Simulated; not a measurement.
Kinetic energies: the exact non-interacting value of the Kohn-Sham orbitals and orbital-free approximations, as 100 (|E| - |E exact|)/|E exact|, negative where the magnitude is too small. Species: Bh [Rn] 5f14 6d5 7s2; As4+ [Ar] 3d10 4s1; Pd31+ [Ne] 3s2 3p3; Zr36+ [He] 2s2. Calculated with a radial shooting solver on a logarithmic mesh with Libxc functionals: non-relativistic Kohn-Sham, PBE, spin-polarised, spherical densities, point nucleus. Every spin shell is full or empty, so the densities are truly spherical. Functionals are evaluated on that one density, not self-consistently.

| functional | Bh | As4+ | Pd31+ | Zr36+ |
|---|---|---|---|---|
| exact (hartree) | 36733.1 | 2230.34 | 4213.62 | 1937.68 |
| Thomas-Fermi | -4.19 | -6.10 | -6.66 | -11.25 |
| TF + vW | +27.90 | +41.78 | +44.77 | +75.16 |
| LC94 | +0.04 | -0.02 | -0.23 | -1.58 |
| revAPBEK | +0.17 | +0.29 | +0.12 | -0.81 |
| Thakkar | -0.85 | -0.51 | -0.64 | -1.43 |
| Pearson | -0.75 | -1.18 | -1.56 | -5.53 |
| PG1 | +11.10 | +17.91 | +19.69 | +40.79 |
| DePristo-Kress | -0.19 | -0.13 | -0.31 | -2.71 |
| Ernzerhof | -0.44 | -0.41 | -0.45 | +0.26 |

Timing: 4 timed runs behind this took 0.06 to 0.25 s of wall time each, on one thread (processor not recorded).
